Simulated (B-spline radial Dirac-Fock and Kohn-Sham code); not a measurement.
## Form factor and incoherent scattering function of Ta

System: the free tantalum atom, 1s2 2s2 2p6 3s2 3p6 3d10 4s2 4p6 4d10 4f14 5s2 5p6 5d4 6s1 (not the ground configuration).

The run's input, task.json:

```json
{"items": [{
  "Z": 73,
  "q": 0,
  "cfg": [[1, 0, 2], [2, 0, 2], [2, 1, 6], [3, 0, 2], [3, 1, 6], [3, 2, 10], [4, 0, 2], [4, 1, 6], [4, 2, 10], [4, 3, 14], [5, 0, 2], [5, 1, 6], [5, 2, 4], [6, 0, 1]],
  "A": 181,
  "rrms": 5.3507,
  "do": ["scatter"],
  "s": [0.0, 0.07, 0.09, 0.11, 0.13, 0.16, 0.2, 0.25, 0.31, 0.38, 0.47, 0.59, 0.73, 0.9, 1.12, 1.38, 1.71, 2.13, 2.63, 3.26, 4.05, 5.01, 6.21],
  "pz": [0, 0.1, 0.2, 0.3, 0.4, 0.5, 0.6, 0.8, 1.0, 1.2, 1.4, 1.6, 1.8, 2.0, 2.5, 3.0, 4.0, 5.0, 7.0, 10.0, 15.0, 20.0, 30.0, 40.0, 60.0, 100.0],
  "hv_scatter": [1000, 2000, 8047.8, 10000, 20000, 50000, 200000, 1000000]
}]}
```

Command: `python xray_run.py task.json out`

Method: Dirac-Fock densities. Computed with a radial B-spline solver. f₀ is the Fourier transform of the spherical electron density, S the Waller-Hartree incoherent function, and s = sin θ/λ.

```tsv
s (Å⁻¹)	f₀	S
0	73.000	0.000
0.07	70.766	2.747
0.09	69.545	3.933
0.11	68.206	5.078
0.13	66.802	6.172
0.16	64.645	7.753
0.2	61.758	9.805
0.25	58.204	12.290
0.31	54.097	15.126
0.38	49.630	18.227
0.47	44.498	21.858
0.59	38.680	25.997
0.73	33.080	30.016
0.9	27.624	34.221
1.12	22.426	38.943
1.38	18.481	43.766
1.71	15.527	48.867
2.13	12.919	53.646
2.63	10.175	57.482
3.26	7.476	60.799
4.05	5.605	63.722
5.01	4.564	66.183
6.21	3.665	68.233
```

f₀ starts at the number of electrons, 73, and has fallen to half at s ≈ 0.64 Å⁻¹. The sum of ⟨r²⟩ over the electrons is 69.70 bohr². It fixes the forward electron scattering factor, f_e(0) = (a₀/3)Σ⟨r²⟩ = 12.294 Å.
